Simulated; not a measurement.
## Molecular dynamics of Co₁₂SiH₃

The input (input.yaml):

```yaml
accuracy: low
crystal:
  lattice:
    - [5.02, 0.0, 0.0]
    - [2.51, 4.347448, 0.0]
    - [0.0, 0.0, 17.07122]
  atoms:
    - { symbol: Co, position: [0.0, 0.0, 0.0585781], spin: 1.8 }
    - { symbol: Co, position: [0.5, 0.0, 0.0585781], spin: 1.8 }
    - { symbol: Co, position: [0.0, 0.5, 0.0585781], spin: 1.8 }
    - { symbol: Co, position: [0.5, 0.5, 0.0585781], spin: 1.8 }
    - { symbol: Co, position: [-0.1666667, 0.3333333, 0.1778203], spin: 1.8 }
    - { symbol: Co, position: [0.3333333, 0.3333333, 0.1778203], spin: 1.8 }
    - { symbol: Co, position: [-0.1666667, 0.8333333, 0.1778203], spin: 1.8 }
    - { symbol: Co, position: [0.3333333, 0.8333333, 0.1778203], spin: 1.8 }
    - { symbol: Co, position: [0.0, 0.0, 0.2970625], spin: 1.8 }
    - { symbol: Co, position: [0.5, 0.0, 0.2970625], spin: 1.8 }
    - { symbol: Co, position: [0.0, 0.5, 0.2970625], spin: 1.8 }
    - { symbol: Co, position: [0.5, 0.5, 0.2970625], spin: 1.8 }
    - { symbol: Si, position: [0.7688686, 0.2325182, 0.561794] }
    - { symbol: H, position: [0.4514265, 0.2847398, 0.5747984] }
    - { symbol: H, position: [1.034086, -0.0849154, 0.5747984] }
    - { symbol: H, position: [0.8210933, 0.4977302, 0.5747984] }
magnetization:
  spin_polarized: true
basis:
  ecutwfc: 420.0
kpoints:
  mp_grid: { grid: [3, 3, 1] }
hamiltonian:
  xc: pbe
  pseudopotentials: { kind: paw, paw: { folder: soft_1 } }
scf:
  occupations: { method: fermi_dirac, width: 0.05 }
  lower_state_search: "off"
md:
  timestep: 0.5
  n_steps: 470
  ensemble: nve
  initial_velocities: zero
  seed: 222525
  initial_site_velocities:
    - { site: 12, velocity: [0.005063, 0.0, -0.006033] }
    - { site: 13, velocity: [0.005063, 0.0, -0.006033] }
    - { site: 14, velocity: [0.005063, 0.0, -0.006033] }
    - { site: 15, velocity: [0.005063, 0.0, -0.006033] }
  constraints: [{ sites: [0, 1, 2, 3] }]
```

Launched with:

```bash
$ dft run input.yaml --threads 4 --pin off --max-ram 10240MiB --backend cpu --events-out ev --progress --plain --runs-dir out
```

It starts from an unrelaxed structure (largest force component 0.69 eV/Å).

Output, in part (warnings, step lines):

```
md step     0: t =     0.00 fs  T =    64.5 K  F+E_penalty+E_count = -62189.89186699 eV  E_kin = 0.100001 eV  conserved = -62189.79186608 eV  (24 SCF iters)
md step     1: t =     0.50 fs  T =    65.1 K  F+E_penalty+E_count = -62189.89287492 eV  E_kin = 0.101006 eV  conserved = -62189.79186856 eV  (5 SCF iters)
md step     2: t =     1.00 fs  T =    66.2 K  F+E_penalty+E_count = -62189.89457002 eV  E_kin = 0.102695 eV  conserved = -62189.79187524 eV  (5 SCF iters)
md step     3: t =     1.50 fs  T =    67.7 K  F+E_penalty+E_count = -62189.89686263 eV  E_kin = 0.104978 eV  conserved = -62189.79188495 eV  (5 SCF iters)
md step     4: t =     2.00 fs  T =    69.4 K  F+E_penalty+E_count = -62189.89961808 eV  E_kin = 0.107722 eV  conserved = -62189.79189637 eV  (5 SCF iters)
md step     5: t =     2.50 fs  T =    71.4 K  F+E_penalty+E_count = -62189.90267742 eV  E_kin = 0.110769 eV  conserved = -62189.79190796 eV  (5 SCF iters)
md step     6: t =     3.00 fs  T =    73.5 K  F+E_penalty+E_count = -62189.90588239 eV  E_kin = 0.113964 eV  conserved = -62189.79191805 eV  (5 SCF iters)
md step     7: t =     3.50 fs  T =    75.5 K  F+E_penalty+E_count = -62189.90910121 eV  E_kin = 0.117176 eV  conserved = -62189.79192525 eV  (5 SCF iters)
[... lines left out ...]
md step   348: t =   174.00 fs  T =  1411.4 K  F+E_penalty+E_count = -62191.98175862 eV  E_kin = 2.189296 eV  conserved = -62189.79246311 eV  (12 SCF iters)
Error: SIGTERM received: cancelled by the caller after 348 completed MD steps
```

The steps, from the saved trajectory:

```csv
time (fs),T (K),potential energy less start (eV),conserved less start (meV/atom)
0,64,0.000,0.00
5.5,83,-0.030,0.00
11,122,-0.089,-0.01
16.5,138,-0.115,-0.01
22,115,-0.078,0.00
27.5,108,-0.068,0.00
33,154,-0.140,-0.01
38.5,184,-0.185,-0.01
44,170,-0.164,-0.01
49.5,161,-0.149,-0.01
55,174,-0.171,0.00
60.5,217,-0.237,-0.01
66,270,-0.319,-0.01
71.5,282,-0.337,-0.01
77,272,-0.322,0.00
82.5,330,-0.412,-0.01
88,418,-0.549,-0.02
93.5,464,-0.620,-0.01
99,508,-0.689,-0.01
104.5,596,-0.825,-0.02
110,738,-1.044,-0.02
115.5,896,-1.290,-0.02
121,1005,-1.459,-0.02
126.5,1142,-1.671,-0.02
132,1339,-1.978,-0.03
137.5,1451,-2.151,-0.03
143,1420,-2.103,-0.03
148.5,1302,-1.920,-0.03
154,1142,-1.671,-0.02
159.5,1090,-1.591,-0.06
165,1244,-1.831,-0.07
170.5,1351,-1.997,-0.03
```

The calculation hadn't finished when its time ran out. The conserved energy stayed within 0.088 meV per atom of its start (net change -0.037 meV per atom), so the integration is sound. The run was cut off by its time limit. A run of 0.17 ps of so small a system gives no equilibrium averages. Limits of this set-up: coarse k mesh, thin slab, slab without dipole correction, a typed lattice constant that wasn't relaxed here, low accuracy level.

Mean squared displacements from the first frame to the last: Co 0.01 Å², Si 10.12 Å², H 10.48 Å².

Last frame:

```xyz
16
Lattice="5.0200 0.0000 0.0000 2.5100 4.3474 0.0000 0.0000 0.0000 17.0712" Properties=species:S:1:pos:R:3
Co 0.000 0.000 1.000
Co 2.510 0.000 1.000
Co 1.255 2.174 1.000
Co 3.765 2.174 1.000
Co 0.003 1.437 2.987
Co 2.508 1.452 2.979
Co 1.261 3.622 2.974
Co 3.763 3.623 2.977
Co -0.023 -0.127 4.838
Co 2.510 -0.009 4.939
Co 1.254 2.205 5.012
Co 3.746 2.169 4.972
Si 5.343 1.167 6.544
H 4.663 2.394 7.265
H 6.021 0.593 7.770
H 7.058 2.648 6.419
```

Time of the run: 100 min on 4 threads of Arm Neoverse V1, with other jobs on the host, peak memory 1.5 GiB.
